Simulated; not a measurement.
All-electron atom: Hf V in [Xe] 4f14 (the NIST ground configuration). Calculated with a radial shooting solver on a logarithmic mesh with Libxc functionals: scalar-relativistic Kohn-Sham, BLYP, spin-polarised, spherical densities, point nucleus.

Radial electron density D(r) = 4 pi r^2 rho(r):

| r (bohr) | D(r) (e/bohr) |
|---|---|
| 0.0009297 | 6.105 |
| 0.00124 | 9.523 |
| 0.001654 | 14.63 |
| 0.002206 | 22.04 |
| 0.002942 | 32.31 |
| 0.003924 | 45.73 |
| 0.005234 | 61.73 |
| 0.006981 | 78.36 |
| 0.00931 | 91.90 |
| 0.01242 | 97.97 |
| 0.01656 | 94.79 |
| 0.02209 | 87.85 |
| 0.02946 | 89.82 |
| 0.0393 | 108.4 |
| 0.05241 | 129.3 |
| 0.0699 | 125.6 |
| 0.09324 | 104.1 |
| 0.1244 | 105.9 |
| 0.1659 | 119.4 |
| 0.2212 | 91.15 |
| 0.295 | 59.59 |
| 0.3935 | 68.45 |
| 0.5249 | 62.81 |
| 0.7 | 34.98 |
| 0.9337 | 18.98 |
| 1.245 | 11.42 |
| 1.661 | 4.633 |
| 2.215 | 0.9557 |
| 2.955 | 0.08431 |
| 3.941 | 0.002362 |

D(r) has 4 maxima, at r = 0.0129, 0.0586, 0.163, 0.437 bohr, and minima at 0.0247, 0.106, 0.310 bohr, inside which lie 1.90, 11.10, 29.86 electrons.

Timing: the run behind this took 0.43 s of wall time on one thread (processor not recorded).
